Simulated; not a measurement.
Values are calculated unless marked as measured or tabulated.
Species: the titanium ion Ti4+. Configuration: [Ar].

Code: a radial shooting solver on a logarithmic mesh with Libxc functionals. Model: Dirac Kohn-Sham, BP86, spin-unpolarised, spherical densities, finite nucleus; Fermi nuclear charge, rms radius 3.5921 fm.

Energy parts (eV):
total: -23144.674
kinetic: 23374.672
electron-nucleus: -54079.895
Hartree: 8671.711
exchange-correlation: -1111.162

Orbitals (lengths in bohr, moments of r in powers of bohr; r(90%) holds 90 % of the orbital's charge):
orbital	occ.	eigenvalue (eV)	r(90%)	<r^4>	small-component weight
1s1/2	2	-4924.151	0.124	0.0001092	6.21e-03
2s1/2	2	-592.7409	0.505	0.02739	1.08e-03
2p1/2	2	-503.7629	0.474	0.02165	1.06e-03
2p3/2	4	-497.9927	0.478	0.02234	1.05e-03
3s1/2	2	-113.9949	1.45	1.857	2.38e-04
3p1/2	2	-89.9706	1.55	2.436	2.11e-04
3p3/2	4	-89.2346	1.56	2.496	2.09e-04

The highest occupied level is 3p3/2 at -89.235 eV. The density falls to 0.001 e/bohr^3 at r = 2.51 bohr.

Time and hardware: the calculation behind this took 0.08 s on one thread (processor not recorded).
